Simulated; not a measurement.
Isolated molecules relaxed with PBE0-D4/def2-TZVP; ΔE leaves out vibrations. CBS: MP2 limit from def2 TZ/QZ plus the TZ coupled-cluster correction, frozen cores. Functionals use def2-TZVPP. B3LYP here is the variant with VWN-RPA as its local correlation; programs differ in this. For Ge outer-core shells are correlated without core-valence functions, which leaves a few kJ/mol of doubt a bond. Scalar relativity is left out up to krypton. Each species was taken in one conformer, which may not be the lowest.

Reaction (germylene loss): `NC[SiH2][GeH3]` → `NC[SiH3]` + `[GeH2]`

Problem. Is it downhill or uphill in electronic energy at CCSD(T)/CBS, and by how much? (Estimate.)

Solution. The program gave: Uphill: ΔE = +188.4 kJ/mol.

Problem. What do these levels give: r2SCAN-D4, PBE0-D4, B3LYP-D4, ωB97X-V, ωB97M-V, B2PLYP, r2SCAN, CCSD/def2-TZVPP, CCSD(T)/def2-TZVPP, MP2/def2-QZVPP, SCS-MP2/def2-QZVPP, MP2/CBS(def2)? (An estimate is asked.)

Solution. The calculation gave: r2SCAN-D4 203.7, PBE0-D4 200.4, B3LYP-D4 171.9, ωB97X-V 191.2, ωB97M-V 176.8, B2PLYP 174.6, r2SCAN 201.2, CCSD/def2-TZVPP 184.0, CCSD(T)/def2-TZVPP 190.3, MP2/def2-QZVPP 202.1, SCS-MP2/def2-QZVPP 184.8, MP2/CBS(def2) 201.8 kJ/mol.

Largest T1 diagnostic among the species: 0.012.

The D4 term adds +14.4 kJ/mol with B3LYP and +8.1 kJ/mol with PBE0; it sums over pairs of atoms, weighted by their polarisabilities, and B3LYP, whose exchange is more repulsive, gets the larger term. From PBE to PBE0 (25 % exact exchange), in def2-TZVPP and without D4, ΔE moves by +7.9 kJ/mol.

Wall times of runs on species here (3 to 13 atoms): PBE0-D4/def2-TZVPP single point (3 runs), 0.55 to 4.2 s each on 2 to 4 threads; B97M-V/def2-TZVPP single point (2 runs), 1.7 to 7.5 s each on 2 threads; PBE0-D4/def2-TZVP relaxation (3 runs), 2.7 to 48 s each on 2 to 4 threads; PBE0-D4/def2-TZVP vibrational analysis (2 runs), 3 to 81 s each on 2 threads. They ran on Arm Neoverse V1 or Arm Neoverse V2 (where recorded). Some hosts were shared with other jobs. The program was a development build.
